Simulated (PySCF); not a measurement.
Input for PySCF:
```python
from pyscf import gto, scf, dft

mol = gto.M(
    atom='''
C     0.102105    0.675208    0.004852
C     1.347315    1.045071    0.011872
Cl   -0.734862   -0.751237   -0.007677
H     2.192663    0.358067    0.010416
H     1.603463    2.091291    0.019749
''',
    basis='pcseg-1',
    charge=0,
    spin=1,
    verbose=4,
)

mf = dft.UKS(mol)
mf.xc = 'r2scan'
mf.kernel()
```

Problem. What does this run give for the nuclear repulsion energy, number of basis functions?

Solution. 
```
Property                        Value
-------------------------  ----------
nuclear repulsion energy   81.4374 Eh
number of basis functions          56
```

Both values are fixed by the geometry and the basis set, whichever state the SCF converges on.

Problem. Roughly what does it cost on one core?

Solution. very roughly 16 core-seconds.
